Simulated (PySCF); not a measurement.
# Computed properties of Ga(H)2(Me)(HOMe) (C2H9GaO), SMILES CO.[GaH2][CH3] (of its parts, which are bonded in the computed structure), neutral, multiplicity 1

Ga(H)2(Me)(HOMe) (C2H9GaO), SMILES CO.[CH3][GaH2] (of its parts, which are bonded in the computed structure), neutral, multiplicity 1. The structure is a stationary point at PBE0-D3(BJ)/def2-SVP. The structure was generated by enumeration; whether it is a known compound was not checked. The values are those of a single conformer. All values are computed for the isolated molecule unless a solvent is named; none is compared with measurement here.

**Structure.** All 33 harmonic modes at PBE0-D3(BJ)/def2-SVP (PySCF) are real, so it is a minimum.

**Vibrations.** The strongest infrared lines (harmonic, unscaled, degenerate partners summed) lie at 1889 cm⁻¹ (319 km/mol, H 98 %), 748 cm⁻¹ (196 km/mol, H 85 %, C 12 %), 1911 cm⁻¹ (184 km/mol, H 99 %). The softest mode is at 42 cm⁻¹ and the zero-point energy is 64.8 kcal/mol.

**Electronic structure.** CAM-B3LYP/def2-TZVP (PySCF) places the frontier levels at -8.61 and 0.80 eV, a gap of 9.41 eV, and gives a dipole moment of 4.02 D and a mean polarisability of 61.9 bohr³. PBE/def2-TZVP (PySCF) at the same geometry gives -6.03 and -0.93 eV, so its gap is 4.31 eV narrower. An orbital gap is neither the optical nor the fundamental gap.

**Excitations.** TDDFT-PBE0/def2-SVPD (PySCF) has S1 at 5.91 eV (210 nm, f = 0.009, weak); the most intense of the 10 singlets computed lies at 7.73 eV (f = 0.12). T1 (TDA) is at 5.67 eV. TDDFT-PBE/def2-SVPD (PySCF) puts S1 at 5.01 eV. No vertical singlet excitation falls in the visible range (under 3.1 eV).

**NMR.** GIAO shifts at HF/pcSseg-1 (PySCF) (non-relativistic, atoms alike by connectivity averaged): ¹³C from -9.1 to 51.5 ppm against TMS; ¹H from -0.1 to 4.4 ppm against TMS.
